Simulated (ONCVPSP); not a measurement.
## plutonium: what ONCVPSP 4.0.1 does with a changed input

Command:

```bash
oncvpspr.x < Pu.dat > Pu.out
```

Input:

```
# ATOM AND REFERENCE CONFIGURATION
# atsym  z   nc   nv     iexc    psfile
  Pu 94.00   13    5  -001012      upf
#
#   n    l    f
    1    0    2.00
    2    0    2.00
    2    1    6.00
    3    0    2.00
    3    1    6.00
    3    2   10.00
    4    0    2.00
    4    1    6.00
    4    2   10.00
    4    3   14.00
    5    0    2.00
    5    1    6.00
    5    2   10.00
    5    3    6.00
    6    0    2.00
    6    1    6.00
    6    2    0.50
    7    0    1.50
#
# PSEUDOPOTENTIAL AND OPTIMIZATION
# lmax
    3
#
#   l,   rc,      ep,       ncon, nbas, qcut
    0    2.70    0.00    4    8    4.90
    1    3.00    0.00    4    7    4.40
    2    4.00    0.00    4    9    4.70
    3    1.15    0.00    5    8   10.80
#
# LOCAL POTENTIAL
# lloc, lpopt,  rc(5),   dvloc0
    4    5    0.75    0.00
#
# VANDERBILT-KLEINMAN-BYLANDER PROJECTORs
# l, nproj, debl
    0    2    0.60
    1    2    0.90
    2    3    0.90
    3    2    2.00
#
# MODEL CORE CHARGE
# icmod, fcfact, rcfact
    3    5.50    1.75
#
# LOG DERIVATIVE ANALYSIS
# epsh1, epsh2, depsh
    5.00   -3.00    0.02
#
# OUTPUT GRID
# rlmax, drl
    6.00    0.01
#
# TEST CONFIGURATIONS
# ncnf
    4
# nvcnf
#   n    l    f
    5
    5    3    6.00
    6    0    2.00
    6    1    6.00
    6    2    0.00
    7    0    2.00
#
    5
    5    3    6.00
    6    0    2.00
    6    1    6.00
    6    2    0.00
    7    0    1.00
#
    5
    5    3    6.00
    6    0    2.00
    6    1    6.00
    6    2    0.00
    7    0    0.00
#
    5
    5    3    6.00
    6    0    2.00
    6    1    5.00
    6    2    0.00
    7    0    2.00
#
```

This is an input that runs to its end, with one change: epsh1 and epsh2 swapped. The unchanged file is no sound one. Note: ghosts flagged at negative energy: s at -715.2 eV, s at -30.6 eV, p3/2 at -451.4 eV, d5/2 at -160.1 eV, p1/2 at -379.9 eV and 1 more; GHOST(+) flagged for p3/2 at 68.5 eV. A true bound ghost makes a file unfit for plane-wave use.

Question: How does the run end?

Answer: The program refuses the input: "test_data: must have epsh2 > epsh1".

```
ONCVPSP  (Optimized Norm-Conservinng Vanderbilt PSeudopotential)
relativistic version 4.0.1

test_data: must have epsh2 > epsh1
ERROR: test_data found   1 ERROR; stopping
```
